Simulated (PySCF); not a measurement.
Match the calculated data to a structure.

All candidates are C6H9N.

* UV, strongest line: among the 10 lowest singlet transitions: S5 at 8.96 eV (138 nm, f = 0.022) [TDDFT wB97X-D/def2-SVPD]
* 13C NMR: chemical shifts (computed TMS as zero) by class: 129.5 (1 C), 34.6 (2 C), 29.7 (2 C), 26.4 (1 C) ppm [GIAO PBE0/pcSseg-1]
* UV, first state: lowest singlet excitation: 7.64 eV (162 nm, f = 0.000) [TDDFT wB97X-D/def2-SVPD]
* Triplet: lowest triplet excitation (Tamm–Dancoff): 6.39 eV [TDA wB97X-D/def2-SVPD]
* Couplings: largest of the computed one-bond spin–spin couplings (means over like bonds): 13C–1H +143.0, 13C–1H +140.5 (×2), 13C–1H +138.3 (×2), 13C–1H +136.6 (×2), 13C–1H +135.9 (×2), 13C–13C +65.8, 13C–13C +34.4 (×2), 13C–13C +33.7 (×2) Hz [B3LYP/pcJ-1, spin–dipole term left out]
* Dipole: 4.43 D [wB97X-D/def2-SVPD]
* Rotational structure: rotational constants A, B, C: 5.312, 1.959, 1.702 GHz [PBE0-D3(BJ)/def2-SVP]

Gas-phase values; electronic properties from PySCF, density fitting. Levels stand in brackets. One conformer (not necessarily the lowest) at the PBE0-D3(BJ)/def2-SVP geometry, without solvent, vibrations or thermal averaging. NMR values are class means; diastereotopic atoms form classes of their own.

Task: Which candidate is it?
A. `C=CC/C=N/C=C`
B. `CCn1cccc1`
C. `N#CC1CCCC1`
D. `C=CC(=C)/C=N\C`
E. `N[C@@H]1C=C[C@H]2C[C@@H]12`

Result: C. It is `N#CC1CCCC1`. Numbering: `[N:1]#[C:2][CH:3]1[CH2:4][CH2:5][CH2:6][CH2:7]1`. Its formula, C6H9N, gives 3 degrees of unsaturation: 1 ring and 2 π bonds in the structure found. 6 carbons fall into 4 classes; from least to most shielded: nitrile carbon [C2] (129.5 ppm), ring CH2 carbon [C4/C7] (34.6 ppm, 2 C), ring CH2 carbon [C5/C6] (29.7 ppm, 2 C), sp3 carbon next to a nitrile [C3] (26.4 ppm). The couplings run between: +143.0 Hz, sp3 carbon next to a nitrile [C3] and its hydrogen; +140.5 Hz, ring CH2 carbon [C4] and its hydrogen (with 1 like pair); +138.3 Hz, ring CH2 carbon [C4] and its hydrogen (with 1 like pair); +136.6 Hz, ring CH2 carbon [C5] and its hydrogen (with 1 like pair); +135.9 Hz, ring CH2 carbon [C5] and its hydrogen (with 1 like pair); +65.8 Hz, nitrile carbon [C2] and sp3 carbon next to a nitrile [C3]; +34.4 Hz, ring CH2 carbon [C4] and ring CH2 carbon [C5] (with 1 like pair); +33.7 Hz, sp3 carbon next to a nitrile [C3] and ring CH2 carbon [C4] (with 1 like pair). The optimised geometry has point group C1 and is an asymmetric top.

The others, at the same levels:
- `N[C@@H]1C=C[C@H]2C[C@@H]12` fails: its computed lowest singlet excitation is 6.37 eV (195 nm, f = 0.037) (against 7.64 eV), rotational constant A is 4.783 GHz (against 5.312 GHz) and smallest rotational constant is 2.071 GHz (against 1.702 GHz).
- `C=CC(=C)/C=N\C` fails: it has 6 carbon classes against 4; its computed 13C shifts are 166.2 (1 C), 147.1 (1 C), 145.0 (1 C), 127.2 (1 C), 125.5 (1 C), 43.1 (1 C) ppm, lowest singlet excitation is 4.61 eV (269 nm, f = 0.003) (against 7.64 eV) and lowest triplet excitation (Tamm–Dancoff) is 3.23 eV (against 6.39 eV).
- `C=CC/C=N/C=C` fails: it has 6 carbon classes against 4; its computed 13C shifts are 169.0 (1 C), 155.4 (1 C), 142.8 (1 C), 126.6 (1 C), 125.3 (1 C), 47.0 (1 C) ppm, rotational constant A is 12.396 GHz (against 5.312 GHz) and smallest rotational constant is 0.945 GHz (against 1.702 GHz).
- `CCn1cccc1` fails: its computed 13C shifts are 122.9 (2 C), 114.7 (2 C), 46.3 (1 C), 20.7 (1 C) ppm and rotational constant A is 6.535 GHz (against 5.312 GHz).

Each candidate is one conformer, not necessarily the lowest. Dipoles, sizes and rotational constants follow the conformer. The torsions of the flexible species, by atom-mapped SMILES:
- `[CH2:1]=[CH:2][C:3](=[CH2:4])/[CH:5]=[N:6]\[CH3:7]`: C1–C2–C3–C4 -173°, C2–C3–C5–N6 -123°
- `[CH2:1]=[CH:2][CH2:3]/[CH:4]=[N:5]/[CH:6]=[CH2:7]`: C1–C2–C3–C4 -115°, C2–C3–C4–N5 -112°, C4–N5–C6–C7 180°
- `[CH3:1][CH2:2][n:3]1[cH:4][cH:5][cH:6][cH:7]1`: C1–C2–N3–C4 -87°

The conformers of `N#CC1CCCC1` and `N[C@@H]1C=C[C@H]2C[C@@H]12` aren't listed.

Wall time of the runs with 16 atoms in the input: PBE0/pcSseg-1 NMR shielding (4 runs), 16 to 29 s each; PBE0-D3(BJ)/def2-SVP geometry optimisation (4 runs), 26 to 93 s each; B3LYP/pcJ-1 indirect spin-spin coupling, 42 s; TDDFT wB97X-D/def2-SVPD (3 runs), 83 s to 4.3 min each. They ran on one thread (processor not recorded). The times give a sense of scale, and aren't a controlled comparison.
